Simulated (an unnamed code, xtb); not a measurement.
One start, two levels: C4H8Cl2 (intended: SMILES CC(CCl)CCl), every atom displaced at random, sigma 0.20 A.

```xyz
14

C     -1.0573     0.8554     0.9181
C     -0.1045     0.0023    -0.1232
C      0.1231     0.2601    -1.4365
Cl     1.2108     1.4695    -1.1459
C      0.8133    -0.8183     0.6624
Cl     1.7122    -2.2744    -0.0471
H     -0.4542     1.6940     1.3855
H     -2.1656     1.0593     0.0638
H     -1.7159     0.3429     1.0679
H     -0.7160    -1.2613    -0.6278
H     -0.5928     0.7064    -1.8049
H      0.7714    -0.1499    -1.5315
H      1.6987    -0.2132     1.2067
H      0.4768    -1.6726     1.4126
```
Charge 0, spin multiplicity 1.

With GFN2-xTB as run in xtb the first stationary point (minimum) lies 315.3 kcal/mol below the start; the intended bonds are there; point group C1.

### Question
What does B3LYP (VWN5)-D3(BJ)/def2-TZVP, restricted (unnamed code) give from the same start?

### Answer
The same connectivity: the first stationary point (minimum) lies 325.9 kcal/mol below the start; the intended bonds are there; point group C1.
Bond lengths (Å): C1–C2 1.530, C1–H7 1.091, C1–H8 1.091, C1–H9 1.091, C2–C3 1.522, C2–C5 1.522, C2–H10 1.096, C3–Cl4 1.812, C3–H11 1.087, C3–H12 1.086, C5–Cl6 1.808, C5–H13 1.087, C5–H14 1.087; angles (°): C2–C1–H7 111.1, C2–C1–H8 110.6, C2–C1–H9 110.8, H7–C1–H8 107.8, H7–C1–H9 108.4, H8–C1–H9 108.0, C1–C2–C3 112.7, C1–C2–C5 109.7, C1–C2–H10 108.5, C3–C2–C5 113.0, C3–C2–H10 105.0, C5–C2–H10 107.6, C2–C3–Cl4 112.9, C2–C3–H11 110.8 (the first ones only).  Bonds are judged by distance (1.2 times the sum of covalent radii, 1.32 for bridging hydrogen, 1.5 where pieces are held stiffly; atoms across a flat four-ring of two O, N, S or halogen bridges, and doubly bridged s-block atoms, are not joined).
